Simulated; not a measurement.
Consider the homolysis of the In–N bond: `C[N](C)[In]([NH2])[OH]` → `[NH2][In][OH]`• + `C[N]C`•.

Program: an electronic-structure code. Geometries: PBE0-D4/def2-TZVP. ΔE: electronic, gas phase. CBS: MP2 limit from def2 TZ/QZ plus the TZ coupled-cluster correction, frozen cores. Functionals use def2-TZVPP. Open shells (•) are unrestricted, without spin–orbit coupling. Elements past krypton have def2 core potentials. For In outer-core shells are correlated without core-valence functions, which leaves a few kJ/mol of doubt a bond. Each species was taken in one conformer, which may not be the lowest.

| level | ΔE (kJ/mol) |
| --- | --- |
| LC-ωPBE | 239.1 |
| HF/def2-SVP | 136.5 |
| MP2/def2-QZVPP | 290.7 |
| HF/CBS(def2) | 124.8 |

Task: What does CCSD(T)/CBS give? (Estimate.)

Result: the program gave: +264.1 kJ/mol. The listed levels differ from it by -25.0, -127.6, 26.6, -139.3 kJ/mol.

Largest T1 diagnostic among the species: 0.021.

At CCSD(T), def2-SVP lies −20.7 kJ/mol from the extrapolated value and def2-TZVPP −14.2 kJ/mol: correlation converges slowly with the basis, and small sets miss more of it in the bonded molecule than in its fragments. The D4 term adds +16.9 kJ/mol with B3LYP and +9.7 kJ/mol with PBE0; it sums over pairs of atoms, weighted by their polarisabilities, and B3LYP, whose exchange is more repulsive, gets the larger term.

B3LYP here is the variant with VWN-RPA as its local correlation; programs differ in this.

CCSD(T)/CBS has its own doubt, a few kJ/mol and more with outer-core shells, so smaller differences from it don't rank the levels.

Wall-clock times of runs on species here (6 to 15 atoms): PBE0-D4/def2-TZVPP single point (3 runs), 1.9 to 4.4 s each on 2 threads, plus one NVIDIA H100 GPU for one of the runs; PBE0-D4/def2-TZVP vibrational analysis (3 runs), 47 s to 2.5 min each on 2 threads, plus one NVIDIA H100 GPU for one of the runs. The processor was AMD EPYC 7R13 (where recorded). Some hosts and some GPUs were shared, so the times are rough. The program was a development build.
